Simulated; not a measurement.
Basis-set series for `CCB1C[Te]1`. Total charge 0; spin multiplicity 1. Te: def2 effective core potential. All single points use the PBE0-D4/def2-TZVP geometry. It is one conformer, not always the lowest.

```json
{"functional": "PBE0-D4", "basis": "def2-SVP", "functions": "117", "energy (Eh)": "-411.12645", "HOMO (eV)": "-6.17", "LUMO (eV)": "-1.05"}
{"functional": "PBE0-D4", "basis": "def2-TZVPP", "functions": "272", "energy (Eh)": "-411.29161", "HOMO (eV)": "-6.23", "LUMO (eV)": "-1.13"}
{"functional": "ωB97M-V", "basis": "def2-SVP", "functions": "117", "energy (Eh)": "-411.16741", "HOMO (eV)": "-8.16", "LUMO (eV)": "0.91"}
{"functional": "ωB97M-V", "basis": "def2-TZVPP", "functions": "272", "energy (Eh)": "-411.34282", "HOMO (eV)": "-8.25", "LUMO (eV)": "0.78"}
```

Give the rows for def2-QZVPP. (Best estimate.)

The calculation gave: 
```
functional       basis  functions  energy (Eh)  HOMO (eV)  LUMO (eV)
   PBE0-D4  def2-QZVPP        520   -411.30154      -6.24      -1.15
   ωB97M-V  def2-QZVPP        520   -411.35247      -8.26       0.72
```

Positive LUMOs are unbound and depend on the basis.

Results of the Gaussian-basis code of the program.

Wall-clock times of runs on this molecule (12 atoms): PBE0-D4/def2-SVP single point, 1.2 s; PBE0-D4/def2-QZVPP single point, 10 s; wB97M-V/def2-TZVPP single point, 15 s; PBE0-D4/def2-TZVP vibrational analysis, 3.6 min. They ran on 4 threads of Arm Neoverse V2. The hosts were shared, so the times are rough. The program was a development build.
